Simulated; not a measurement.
Spin states of [Al(Et)2]+ (C[CH2][Al+][CH2]C). Each multiplicity (1, 3) was relaxed separately from this start (or a copy with other small noise):

```xyz
15

Al    -0.0896     0.0267     0.2048
C      1.5432    -0.8254     1.0037
C      1.6529    -2.3141     0.7272
H      1.5450    -0.6513     2.0574
H      2.4511    -0.2827     0.6099
H      1.6447    -2.5015    -0.3686
H      0.7345    -2.8837     1.1277
H      2.5026    -2.7069     1.1264
C     -1.7146     0.8210    -0.5588
C     -1.4421     2.2967    -1.0630
H     -2.5202     0.8688     0.1678
H     -2.0600     0.2067    -1.3701
H     -0.6948     2.3108    -1.8563
H     -1.1475     2.9599    -0.2900
H     -2.4052     2.6750    -1.5183
```

Charge 1. Energies are electronic, without zero-point terms. Only these multiplicities were tried. The multiplicity alone is fixed; the spatial state is the one that the search reached.

Problem. Give the order of the spin states from PBE0/def2-TZVP (unrestricted).

Solution. Singlet < triplet. The singlet lies lowest; the triplet follows 47.1 kcal/mol above it.

```tsv
state	ΔE (kcal/mol)	<S²>	point group	bonding	Hessian
singlet	0.0	0.00	C2	same bonds, linear	very flat minimum (lowest mode 6i cm⁻¹; its symmetry is not resolved)
triplet	47.1	2.01	C2	same bonds, bent, 98°	minimum
```

- singlet: distances Al1–C2 1.927 Å, Al1–C9 1.927 Å; angles at Al1 179°.
- triplet: distances Al1–C2 2.134 Å, Al1–C9 2.134 Å; angles at Al1 98°.
